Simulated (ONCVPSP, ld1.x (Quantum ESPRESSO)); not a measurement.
**Pseudopotentials across the periodic table**

Generated with ld1.x 7.5 (TM, RRKJ, ultrasoft, PAW), atompaw 4.2 or ONCVPSP 4.0.1. The cutoff is in Ry: for ld1.x and atompaw files where the sum of valence levels is converged to 10 mRy in a Bessel basis, for ONCV files where the hardest occupied wave has 1 mHa per electron of residual kinetic energy. The error is the largest all-electron minus pseudo excitation energy over each file’s own four to seven test configurations (ionisations up to +4, promotions, holes and added fractions of an electron), all of which were solved. The labels leave out finer settings (local radius, basis sizes, second energies), which also bear on the numbers. Spin-polarised tests are not counted. The rows are a selection from randomly drawn settings: files with unsolved tests, undetermined cutoffs or missed reference levels are left out.

A true bound ghost makes a file unfit for plane-wave use even where its test errors are small: the radial tests pick states by their node count and pass the ghost by.

| element | potential | cutoff (Ry) | largest error (meV) | bound ghosts |
| --- | --- | --- | --- | --- |
| Ge | ONCV, PBEsol, scalar-relativistic, rc 1.75/2.05/0.75 (spd), local smoothed, core correction yes, reference 3d10 4s2 4p1.5, qcut 4.2/4.3/18.7, projectors 2/2/2 | 325 | -59 | s, p |
| Sn | ONCV, PBEsol, scalar-relativistic, rc 2.15/1.35/1.15 (spd), local smoothed, core correction yes, reference 4p6 4d10 5s2 5p2, qcut 2.7/9.6/8.5, projectors 3/2/1 | 117 | -14 | none |
| I | ONCV, PBE, fully relativistic, rc 1.75/1.85 (sp), local s, core correction yes, reference 5s2 5p5, qcut 3/3.8, projectors 0/2 | 51 | -122 | none |
| Hf | ONCV, LDA (Perdew-Zunger), scalar-relativistic, rc 2.20/1.35/2.30 (spd), local smoothed, core correction yes, reference 5s2 5p6 5d2 6s0.5, qcut 5.2/5.6/8.2, projectors 2/2/2 | 180 | -7.8 | none |
| Hg | TM, PBE, scalar-relativistic, rc 2.40/2.40/2.35 (spd), local s, core correction no, reference 6s1.75 6p0.25 | 15 | +261 | none |
| Cf | TM, Wu–Cohen, scalar-relativistic, rc 1.90/1.95/2.05 (spd), local smoothed, core correction no, reference 6s2 6p6 6d1 7s0 7p0 | 50 | +384 | none |

Q: Fill in the row for Pb: TM, LDA (PZ), scalar-relativistic, rc 1.85/2.45/1.95 (spd), local s, core correction no, reference 6s1.75 6p2.25.

A: cutoff 21 Ry, largest error +279 meV, bound ghosts: d.

Q: Fill in the row for Pr: ONCV, PBE, scalar-relativistic, rc 2.25/1.65/3.10 (spd), local smoothed, core correction yes, reference 5s2 5p6 5d2 6s1, qcut 5/5.1/4, projectors 2/1/2.

A: cutoff 28 Ry, largest error -66 meV, bound ghosts: s, d, p.

Run times: 8 timed runs behind this needed 2.7 to 5.7 s of wall time each (median 4.2 s), on one thread (processor not recorded).
